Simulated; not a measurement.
Ionisation ladder of einsteinium, from Es I to Es IV. Each ion is in the ground configuration listed by NIST, and IE = E(next ion) - E(this ion). All-electron calculation, Dirac Kohn-Sham, PBE, spin-unpolarised, spherical densities, point nucleus; open shells are shared between the two j in proportion to 2j + 1. Program: a radial shooting solver on a logarithmic mesh with Libxc functionals.

species  configuration  E (hartree)  IE, Delta-SCF (eV)  IE, NIST (eV)       kind  error (eV)
Es I     [Rn] 5f11 7s2  -34007.0522               6.687          6.368       exp.      +0.319
Es II    [Rn] 5f11 7s1  -34006.8065              12.495           12.2  semi-emp.      +0.295
Es III       [Rn] 5f11  -34006.3473              26.022           22.7  semi-emp.      +3.322
Es IV        [Rn] 5f10  -34005.3910              41.569           38.8  semi-emp.      +2.769

Reference values: NIST Atomic Spectra Database (exp. = measured, semi-emp. = semi-empirical, theory = theoretical value adopted there). The ionisation energy per charge of the ion left behind rises most, in proportion, at Es III ([Rn] 5f11), from 6.247 to 8.674 eV. Against the entries that are not theoretical the mean signed error is +7.3 % and the largest +14.6 %. Spin polarisation and multiplet splitting are left out, so open shells lie too high by an amount that depends on their filling. Sharing an open shell by 2j + 1 raises it above the true ground level by a part of the spin-orbit splitting, which enters the differences from NIST.

Beside tabulated values, note that spin-unpolarised runs miss the spin-polarisation part of the exchange energy of open shells.

Run times: 5 timed runs behind this took 0.22 to 3.9 s of wall time each (median 0.23 s), on one thread (processor not recorded).
